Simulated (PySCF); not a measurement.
phosphoric acid (H3O4P), singlet, at a GFN2-xTB geometry; HF/6-31G*, IEF-PCM(acetonitrile) (PySCF).

The PySCF input:
```python
from pyscf import gto, scf, solvent

mol = gto.Mole()
mol.atom = '''
    O     0.498154    0.078109    1.462128
    P     0.077523   -0.001572   -0.066870
    O     1.186411   -0.024065   -1.023370
    O    -0.881826   -1.266176   -0.106096
    O    -0.931288    1.214740   -0.221778
    H     1.271520    0.631314    1.549889
    H    -0.366538   -2.049702   -0.286096
    H    -1.039436    1.421115   -1.147816
'''
mol.basis = '6-31g*'
mol.charge = 0
mol.spin = 0
mol.verbose = 4
mol.build()

mf = scf.RHF(mol)
mf = mf.PCM()
mf.with_solvent.method = 'IEF-PCM'
mf.with_solvent.eps = 35.688
mf.kernel()
mf.analyze()
```

The log (banner, timings and long lists left out):

```
PySCF version 2.14.0

[INPUT] verbose = 4
[INPUT] num. atoms = 8
[INPUT] num. electrons = 50
[INPUT] charge = 0
[INPUT] spin (= nelec alpha-beta = 2S) = 0
[INPUT] symmetry False subgroup None
[INPUT] Mole.unit = angstrom
[INPUT] Symbol           X                Y                Z      unit          X                Y                Z       unit  Magmom
[INPUT]  1 O      0.498154000000   0.078109000000   1.462128000000 AA    0.941374627857   0.147604617864   2.763021479058 Bohr   0.0
[INPUT]  2 P      0.077523000000  -0.001572000000  -0.066870000000 AA    0.146497238355  -0.002970649468  -0.126365985950 Bohr   0.0
[INPUT]  3 O      1.186411000000  -0.024065000000  -1.023370000000 AA    2.241991861171  -0.045476259188  -1.933889024096 Bohr   0.0
[INPUT]  4 O     -0.881826000000  -1.266176000000  -0.106096000000 AA   -1.666409629521  -2.392725865497  -0.200492382912 Bohr   0.0
[INPUT]  5 O     -0.931288000000   1.214740000000  -0.221778000000 AA   -1.759879263094   2.295525912554  -0.419099680454 Bohr   0.0
[INPUT]  6 H      1.271520000000   0.631314000000   1.549889000000 AA    2.402824561907   1.193010558604   2.928865733476 Bohr   0.0
[INPUT]  7 H     -0.366538000000  -2.049702000000  -0.286096000000 AA   -0.692656434246  -3.873375416973  -0.540643085334 Bohr   0.0
[INPUT]  8 H     -1.039436000000   1.421115000000  -1.147816000000 AA   -1.964249364013   2.685518141511  -2.169057881394 Bohr   0.0

nuclear repulsion = 281.653196625292
number of shells = 38
number of NR pGTOs = 171
number of NR cGTOs = 80
basis = 6-31g*
ecp = {}

******** <class 'pyscf.solvent._attach_solvent.PCMRHF'> ********
method = PCMRHF
initial guess = minao
damping factor = 0
level_shift factor = 0
DIIS = <class 'pyscf.scf.diis.CDIIS'>
diis_start_cycle = 1
diis_space = 8
diis_damp = 0
SCF conv_tol = 1e-09
SCF conv_tol_grad = None
SCF max_cycles = 50
direct_scf = True
direct_scf_tol = 1e-13
******** <class 'pyscf.solvent.pcm.PCM'> (In testing) ********

WARN: PCM is an experimental feature. It is still in testing.
Features and APIs may be changed in the future.

lebedev_order = 29 (302 grids per sphere)
eps = 35.688
frozen = False
Set gradient conv threshold to 3.16228e-05
Initial guess from minao.
PCM E_diel = -0.000383582354746722
Solvent Energy = -0.000383582354746722
init E= -643.119876644143
  HOMO = -0.469561153757045  LUMO = 0.0828236825886175  gap/eV = 15.03116
PCM E_diel = -0.0404875839932011
Solvent Energy = -0.0404875839932011
cycle= 1 E= -641.886173109905  delta_E= 1.23  |g|= 0.874  |ddm|= 2.86
  HOMO = -0.402671605567099  LUMO = 0.192282851972463  gap/eV = 16.18954
PCM E_diel = -0.0249473020497188
Solvent Energy = -0.0249473020497188
cycle= 2 E= -641.995402286698  delta_E= -0.109  |g|= 0.482  |ddm|= 0.936
  HOMO = -0.490651225056759  LUMO = 0.19441837937654  gap/eV = 18.64169
PCM E_diel = -0.0293892665383804
Solvent Energy = -0.0293892665383804
cycle= 3 E= -642.038568387288  delta_E= -0.0432  |g|= 0.0629  |ddm|= 0.352
  HOMO = -0.475516830876717  LUMO = 0.198895267401994  gap/eV = 18.35169
PCM E_diel = -0.0292475649787226
Solvent Energy = -0.0292475649787226
cycle= 4 E= -642.039516706307  delta_E= -0.000948  |g|= 0.0204  |ddm|= 0.0694
  HOMO = -0.479347365952305  LUMO = 0.199567701973773  gap/eV = 18.47422
PCM E_diel = -0.0292560218688229
Solvent Energy = -0.0292560218688229
cycle= 5 E= -642.039611818749  delta_E= -9.51e-05  |g|= 0.00486  |ddm|= 0.0207
  HOMO = -0.479306420831544  LUMO = 0.199198562222791  gap/eV = 18.46306
PCM E_diel = -0.0292497940395211
Solvent Energy = -0.0292497940395211
cycle= 6 E= -642.039618607133  delta_E= -6.79e-06  |g|= 0.000966  |ddm|= 0.00565
  HOMO = -0.47918098149687  LUMO = 0.19923229203983  gap/eV = 18.46057
PCM E_diel = -0.0292502474861058
Solvent Energy = -0.0292502474861058
cycle= 7 E= -642.039619105226  delta_E= -4.98e-07  |g|= 0.000249  |ddm|= 0.00175
  HOMO = -0.479230942097117  LUMO = 0.199211130380797  gap/eV = 18.46135
PCM E_diel = -0.0292495402839309
Solvent Energy = -0.0292495402839309
cycle= 8 E= -642.03961913736  delta_E= -3.21e-08  |g|= 6.77e-05  |ddm|= 0.000424
  HOMO = -0.479225707917932  LUMO = 0.199212982830771  gap/eV = 18.46126
PCM E_diel = -0.029249108327002
Solvent Energy = -0.029249108327002
cycle= 9 E= -642.039619139769  delta_E= -2.41e-09  |g|= 1.07e-05  |ddm|= 0.000138
  HOMO = -0.479224771485996  LUMO = 0.199212754603695  gap/eV = 18.46123
PCM E_diel = -0.0292491516719815
Solvent Energy = -0.0292491516719815
cycle= 10 E= -642.039619139833  delta_E= -6.41e-11  |g|= 2.7e-06  |ddm|= 2.38e-05
  HOMO = -0.479224608102784  LUMO = 0.19921274486486  gap/eV = 18.46122
PCM E_diel = -0.0292491712640075
Solvent Energy = -0.0292491712640075
Extra cycle  E= -642.039619139841  delta_E= -8.19e-12  |g|= 1.18e-06  |ddm|= 4.1e-06
converged SCF energy = -642.039619139841
**** SCF Summaries ****
Total Energy =                        -642.039619139840852
Nuclear Repulsion Energy =             281.653196625292424
One-electron Energy =                -1447.418378447464875
Two-electron Energy =                  523.754811853595697
Two-electron Coulomb Energy =          580.724324907498385
DFT Exchange-Correlation Energy =      -56.969513053902688
HOMO-LUMO gap [eV] =                    18.461220701989550
**** MO energy ****
MO #1   energy= -80.124355464287   occ= 2
MO #2   energy= -20.6077420763154  occ= 2
MO #3   energy= -20.6077331498208  occ= 2
MO #4   energy= -20.6077142849899  occ= 2
MO #5   energy= -20.5305584369284  occ= 2
MO #6   energy= -7.64913974534949  occ= 2
MO #7   energy= -5.54734619874707  occ= 2
MO #8   energy= -5.54734540283454  occ= 2
MO #9   energy= -5.54694977893343  occ= 2
MO #10  energy= -1.46823820377786  occ= 2
MO #11  energy= -1.39364788795253  occ= 2
MO #12  energy= -1.39363055322638  occ= 2
MO #13  energy= -1.31331942541252  occ= 2
MO #14  energy= -0.873984006339897 occ= 2
MO #15  energy= -0.751640544150343 occ= 2
MO #16  energy= -0.751630986311286 occ= 2
MO #17  energy= -0.692834294671194 occ= 2
MO #18  energy= -0.640563517749635 occ= 2
MO #19  energy= -0.640551087577987 occ= 2
MO #20  energy= -0.574186095702098 occ= 2
MO #21  energy= -0.574176526222171 occ= 2
MO #22  energy= -0.569123551168515 occ= 2
MO #23  energy= -0.537205491331221 occ= 2
MO #24  energy= -0.479227740603531 occ= 2
MO #25  energy= -0.479224608102784 occ= 2
MO #26  energy= 0.19921274486486   occ= 0
MO #27  energy= 0.254065047318348  occ= 0
MO #28  energy= 0.254101041340653  occ= 0
MO #29  energy= 0.306048364776432  occ= 0
MO #30  energy= 0.341514673284734  occ= 0
MO #31  energy= 0.341540954695873  occ= 0
MO #32  energy= 0.390938218473849  occ= 0
MO #33  energy= 0.476376152827897  occ= 0
 ** Mulliken pop on meta-lowdin orthogonal AOs  **
 ** Mulliken pop  **
 ** Mulliken atomic charges  **
charge of    0O =     -0.73020
charge of    1P =      1.98676
charge of    2O =     -0.95080
charge of    3O =     -0.73023
charge of    4O =     -0.73021
charge of    5H =      0.38487
charge of    6H =      0.38492
charge of    7H =      0.38489
Dipole moment(X, Y, Z, Debye): -0.09214,  0.00126,  0.07933
```
